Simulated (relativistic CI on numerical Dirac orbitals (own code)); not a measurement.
Lr⁷³⁺: q coefficients and field-shift factors

Computed by Dirac-Coulomb-Breit CI, separate exchange-only KLI orbitals for each configuration, derivatives by finite differences, unscaled Slater integrals, QED left out (own radial code, finite nucleus).

Configuration list (outside the closed core [Ar] 3d10): 4s2, 4s 4p, 4p2, 4s 4d, 4s 4f, 4d2, 4p 4d, 4f2. Levels of other configurations are missing.

With x = (α/α₀)² − 1 an excitation energy changes as ω = ω₀ + qx; K = 2q/ω₀ is the relative enhancement. Terms are leading LS components, so labels can repeat. The field-shift factor is F = δν/δ⟨r²⟩ for the transition from the lowest level.

Lowest level 4s2 1S_0.

| Level | ω₀ (cm⁻¹) | q (cm⁻¹) | F (GHz/fm²) |
| --- | --- | --- | --- |
| 4s 4p 3P°_0 | 1342652 | 428100 | -37900 |
| 4s 4p 3P°_1 | 1452401 | 456000 | -38100 |
| 4p2 3P_0 | 3036505 | 929800 | -76300 |
| 4s 4p 3P°_2 | 6168476 | 7.92e+06 | -45700 |
| 4s 4p 1P°_1 | 6387200 | 7.9e+06 | -45600 |
| 4p2 3P_1 | 7767363 | 8.378e+06 | -84000 |
| 4p2 1D_2 | 7781536 | 8.36e+06 | -82100 |
| 4s 4d 3D_1 | 8324673 | 8.099e+06 | -45500 |
| 4s 4d 3D_2 | 8401641 | 8.127e+06 | -47000 |
| 4s 4d 3D_3 | 9250230 | 9.089e+06 | -45400 |
| 4s 4d 1D_2 | 9363335 | 9.094e+06 | -46000 |
| 4p 4d 3F°_2 | 9733367 | 8.553e+06 | -83900 |
| 4p 4d 3D°_1 | 9973997 | 8.572e+06 | -83900 |

At this charge energies of transitions that change n are usually good to better than 1 %, and those within a shell (Δn = 0) to a few per cent.

**Question.** Which transition from the lowest level has the largest |K|?

**Answer.** 4s 4p 3P°_2 at 6168476 cm⁻¹, K = 2.57.
